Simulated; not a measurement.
(LiMe)3 ring (C₃H₉Li₃), relaxed as a singlet with RKS PBE-D4/def2-SVP, starting from the GFN2-xTB geometry. Force threshold 0.02 eV/Å.

Start:

| atom | x (Å) | y (Å) | z (Å) |
| --- | --- | --- | --- |
| Li1 | 0.1583 | 1.4106 | -0.2726 |
| C2 | -1.4650 | 1.6533 | 1.1285 |
| Li3 | -1.0085 | -0.4404 | 0.9247 |
| C4 | -0.2537 | -2.4119 | 0.4849 |
| Li5 | 0.8377 | -0.9570 | -0.6661 |
| C6 | 1.7179 | 0.7623 | -1.6125 |
| H7 | -1.7215 | 2.5051 | 0.4846 |
| H8 | -2.4482 | 1.2936 | 1.4603 |
| H9 | -1.0220 | 2.1002 | 2.0229 |
| H10 | -0.3866 | -2.5985 | 1.5587 |
| H11 | 0.5948 | -3.0591 | 0.2253 |
| H12 | -1.1123 | -2.8898 | 0.0052 |
| H13 | 2.7389 | 0.5756 | -1.2656 |
| H14 | 1.6384 | 0.2366 | -2.5717 |
| H15 | 1.7317 | 1.8193 | -1.9067 |

```csv
step,energy (eV),largest force component (eV/Å),SCF passes
1,-3862.6515,1.362,16
2,-3862.8652,0.545,17
3,-3862.9121,0.196,17
4,-3862.9153,0.015,17
```

Force components are those of the run's own axes.

End:

```tsv
atom	x (Å)	y (Å)	z (Å)
Li1	0.172	1.493	-0.278
C2	-1.382	1.575	1.073
Li3	-1.057	-0.467	0.978
C4	-0.250	-2.286	0.459
Li5	0.893	-1.005	-0.702
C6	1.636	0.715	-1.528
H7	-1.686	2.437	0.423
H8	-2.382	1.197	1.410
H9	-0.965	2.060	1.990
H10	-0.365	-2.507	1.553
H11	0.607	-2.954	0.190
H12	-1.127	-2.793	-0.017
H13	2.691	0.536	-1.200
H14	1.562	0.205	-2.524
H15	1.653	1.794	-1.827
```

By distances, no bond broke or formed. The bond that changes most is Li1–Li5, from 2.49 to 2.63 Å (atoms count from 1).

No frequencies were taken in this run, so the end may be a saddle point.

It took 3.8 s on 4 threads of Arm Neoverse V1 on a shared host.
